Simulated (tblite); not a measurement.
Species: C₆H₈NSi (doublet state).
Structure used (GFN2-xTB), in Å, numbered top down from 1:
```xyz
16
C6H8NSi angstrom
C     -3.076    0.218    0.131
C     -2.171   -0.686    0.486
C     -0.738   -0.549    0.314
N      0.068   -1.498    0.701
C      1.405   -1.093    0.406
C      1.302    0.281   -0.231
Si     2.698    1.275   -0.803
C     -0.045    0.564   -0.264
H     -2.805    1.155   -0.327
H     -4.128    0.054    0.289
H     -2.471   -1.619    0.945
H      1.869   -1.827   -0.261
H      1.995   -1.084    1.329
H      4.056    0.791   -0.639
H      2.531    2.568   -1.439
H     -0.498    1.458   -0.648
```

Structure optimised with GFN2-xTB, isolated species. This method treats the open shell by occupation alone, without spin polarisation.

Take the most abundant isotopes and a rigid rotor. The values belong to one conformer with, in the numbering `[CH2:1]=[CH:2][C:3]1=[N:4][CH2:5][C:6]([SiH2:7])=[CH:8]1`, C1–C2–C3–N4 180°.

Q: What are A, B and C (cm⁻¹)?

A: Ia = 117.01, Ib = 521.97, Ic = 635.85 u·Å²; 505379 MHz·u·Å²/I gives 4319, 968.2 and 794.8 MHz, that is A = 0.14407, B = 0.03230, C = 0.02651 cm⁻¹.

Q: Classify the top.

A: A near-prolate asymmetric top. Ray's parameter κ = (2B − A − C)/(A − C) = -0.902; −1 is the prolate and +1 the oblate limit.

Q: Is it planar, by Δ = Ic − Ia − Ib?

A: Not planar: Δ = Ic − Ia − Ib = -3.13 u·Å². For a rigid frame Δ = −2 Σ m c², so Σ m c² = 1.56 u·Å² lies off the ab plane, practically all of it from hydrogen. The atom farthest from that plane is 0.89 Å away.

Q: List the rotational levels J(Ka,Kc) to J = 3 (K).

A: Above 0(0,0), as E/k:
J = 1: 1(0,1) 0.085, 1(1,1) 0.245, 1(1,0) 0.254
J = 2: 2(0,2) 0.254, 2(1,2) 0.406, 2(1,1) 0.431, 2(2,1) 0.914, 2(2,0) 0.914
J = 3: 3(0,3) 0.506, 3(1,3) 0.647, 3(1,2) 0.697, 3(2,2) 1.168, 3(2,1) 1.169, 3(3,1) 1.993, 3(3,0) 1.993

For this open shell read J as N, the rotation without spin; fine and hyperfine splittings come on top. Its GFN2-xTB frequencies are all real (lowest 73 cm⁻¹). These are rigid-rotor constants of the computed structure; measured ground-state constants (B0) also hold zero-point vibration.

Wall time of the runs with 16 atoms in the input: GFN2-xTB geometry optimisation, 0.47 s; GFN2-xTB harmonic vibrations run, 0.6 s. They ran on one thread of Arm Neoverse V1. Each time covers all that its run computed. The hosts were shared with other jobs.
